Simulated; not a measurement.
Reactions of CH5BClIn (`C[B](Cl)[InH2]`).

Computed with an electronic-structure code on PBE0-D4/def2-TZVP structures; ΔE is electronic, products minus reactants. CCSD(T)/CBS adds triple-zeta CCSD(T) − MP2 to the extrapolated MP2 energy (def2 sets, frozen cores). This one scheme is used for every species. DFT in def2-TZVPP. def2 core potentials past Kr. For In, Se outer-core shells are correlated without core-valence functions, which leaves a few kJ/mol of doubt a bond. Scalar relativity is left out up to krypton. One conformer a species, not always the lowest. Close contacts that the SMILES don't draw, and that count in the energies: In···N 2.39 Å in `N[SiH2][NH][InH2]`.

```csv
reaction,ωB97X-V (eV),B2PLYP (eV),r2SCAN-D4 (eV)
`C[B](Cl)[InH2]` + `N[SiH2]N` → `N[SiH2][NH][InH2]` + `CBCl`,-0.71,-0.68,-0.69
`C[B](Cl)[InH2]` + H₂Se → `CB(Cl)[SeH]` + `[InH3]`,-0.89,-0.88,-0.92
`C[B](Cl)[InH2]` + `CC(C)(C)N` → `CC(C)(C)[NH][InH2]` + `CBCl`,-0.36,-0.40,-0.36
`C[B](Cl)[InH2]` + `N=C=O` → `O=C=[N][InH2]` + `CBCl`,-1.01,-1.04,-0.94
`C[B](Cl)[InH2]` + BH₃ → `BB(C)Cl` + `[InH3]`,-0.10,-0.05,-0.13
```

Question: Give the CCSD(T)/CBS values in the same order. (An estimate is asked.)

Answer: Computed: -0.79, -0.85, -0.43, -1.00, 0.01 eV.

Largest T1 diagnostic: 0.018, for `N=C=O`.

Wall-clock times of runs on species here: PBE0-D4/def2-TZVP vibrational analysis (12 runs), 3.5 s to 5.1 min each. They ran on 2 to 4 threads of various AMD EPYC, Arm Neoverse and Intel Xeon processors (where recorded), plus one NVIDIA H100 GPU for one of the runs. Some shared hosts and GPUs; development build.
